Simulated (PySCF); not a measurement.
One of the candidates below gave these computed data.

All candidates are C5H10SSi.

| technique | computed result |
| --- | --- |
| Triplet | lowest triplet excitation (Tamm–Dancoff): 3.74 eV [TDA PBE0/def2-SVPD] |
| Dipole | 0.82 D [PBE0/def2-SVPD] |
| Rotational structure | rotational constants A, B, C: 3.538, 0.790, 0.673 GHz [GFN2-xTB] |
| UV, first state | lowest singlet excitation: 4.82 eV (257 nm, f = 0.000) [TDDFT PBE0/def2-SVPD] |
| 1H NMR | chemical shifts (computed TMS as zero) by class: 6.88 (1 H), 6.82 (1 H), 6.50 (1 H), 6.26 (1 H), 5.21 (1 H), 4.75 (2 H), 2.22 (3 H) ppm [GIAO PBE0/pcSseg-1] |
| 13C NMR | chemical shifts (computed TMS as zero) by class: 153.8 (1 C), 146.7 (1 C), 136.4 (1 C), 112.8 (1 C), 17.4 (1 C) ppm [GIAO PBE0/pcSseg-1] |
| Polarisability | 111.7 au [PBE0/def2-SVPD] |
| UV, strongest line | among the 8 lowest singlet transitions: S2 at 5.42 eV (229 nm, f = 0.292) [TDDFT PBE0/def2-SVPD] |

Gas-phase values; electronic properties from PySCF, density fitting. Levels stand in brackets. One conformer (not necessarily the lowest) at the GFN2-xTB geometry, without solvent, vibrations or thermal averaging. NMR classes are plain means over equivalent atoms (diastereotopic ones count apart unless rotation or inversion swaps them), as if these changed places fast.

Problem. Which candidate is it?
A. `CC1=CCC[SiH2]S1`
B. `C=C1C[C@@H]1CS[SiH3]`
C. `C/C=C/C=C/S[SiH3]`
D. `C=C[SiH2]/C=C/SC`

Solution. D. It is `C=C[SiH2]/C=C/SC`. Numbering: `[CH2:1]=[CH:2][SiH2:3]/[CH:4]=[CH:5]/[S:6][CH3:7]`. Its formula, C5H10SSi, gives 2 degrees of unsaturation: 0 rings and 2 π bonds in the structure found. 5 carbons fall into 5 classes; from least to most shielded: alkene CH carbon [C5] (153.8 ppm), terminal =CH2 carbon [C1] (146.7 ppm), alkene CH carbon [C2] (136.4 ppm), alkene CH carbon [C4] (112.8 ppm), S-methyl carbon [C7] (17.4 ppm). Hydrogen classes from least to most shielded: 1 H on an alkene CH carbon, C5 (6.88 ppm), 1 H on a terminal =CH2 carbon, C1 (6.82 ppm), 1 H on an alkene CH carbon, C2 (6.50 ppm), 1 H on a terminal =CH2 carbon, C1 (6.26 ppm), 1 H on an alkene CH carbon, C4 (5.21 ppm), 2 H on an SiH2 silicon, Si3 (4.75 ppm), 3 H on an S-methyl carbon, C7 (2.22 ppm). S1 is mainly HOMO→LUMO (weight 0.98); the largest Löwdin shares of the orbital it empties are 0.47 on the sulfide sulfur, 0.21 on an alkene CH carbon, 0.15 on an alkene CH carbon and 0.06 on the S-methyl carbon, of the orbital it fills 0.31 on the terminal =CH2 carbon, 0.30 on an alkene CH carbon, 0.13 on the SiH2 silicon and 0.05 on a vinylic hydrogen. The optimised geometry has point group C1 and is an asymmetric top.

The others, at the same levels:
- `C/C=C/C=C/S[SiH3]` fails: its computed 13C shifts are 137.3 (1 C), 136.5 (1 C), 135.1 (1 C), 131.4 (1 C), 22.3 (1 C) ppm, 1H shifts are 6.31 (1 H), 6.15 (1 H), 5.98 (1 H), 5.82 (1 H), 4.58 (3 H), 1.94 (3 H) ppm and rotational constant A is 4.432 GHz (against 3.538 GHz).
- `CC1=CCC[SiH2]S1` fails: its computed 13C shifts are 142.8 (1 C), 135.8 (1 C), 30.6 (1 C), 26.2 (1 C), 13.1 (1 C) ppm, 1H shifts are 6.44 (1 H), 4.71 (2 H), 2.16 (2 H), 2.12 (3 H), 0.96 (2 H) ppm and lowest singlet excitation is 5.41 eV (229 nm, f = 0.032) (against 4.82 eV).
- `C=C1C[C@@H]1CS[SiH3]` fails: its computed 13C shifts are 141.2 (1 C), 112.5 (1 C), 41.9 (1 C), 19.6 (1 C), 14.4 (1 C) ppm, 1H shifts are 6.30 (1 H), 5.90 (1 H), 4.66 (3 H), 3.29 (1 H), 1.95 (1 H), 1.53 (1 H), 1.42 (1 H), 0.92 (1 H) ppm and lowest singlet excitation is 5.52 eV (225 nm, f = 0.003) (against 4.82 eV).

Each candidate is one conformer, not necessarily the lowest. The conformers computed, where there is a choice (atom-mapped SMILES and torsion angles):
- `[CH2:1]=[CH:2][SiH2:3]/[CH:4]=[CH:5]/[S:6][CH3:7]`: C1–C2–Si3–C4 51°, C2–Si3–C4–C5 12°, C4–C5–S6–C7 -1°
- `[CH3:1]/[CH:2]=[CH:3]/[CH:4]=[CH:5]/[S:6][SiH3:7]`: C2–C3–C4–C5 179°, C4–C5–S6–Si7 -6°
- `[CH2:1]=[C:2]1[CH2:3][C@@H:4]1[CH2:5][S:6][SiH3:7]`: C3–C4–C5–S6 -142°, C4–C5–S6–Si7 -63°

The conformers of `CC1=CCC[SiH2]S1` aren't listed.

Run times: 8 timed runs behind this (inputs of 17 atoms) took 49 s to 1.8 min of wall time each (median 78 s), on one thread of various Arm Neoverse and Intel Xeon processors. Among them: PBE0/pcSseg-1 NMR shielding (4 runs), 49 s to 1.8 min each; TDDFT PBE0/def2-SVPD (3 runs), 80 to 98 s each. The times give a sense of scale, and aren't a controlled comparison. The hosts were shared, so the times are rough.
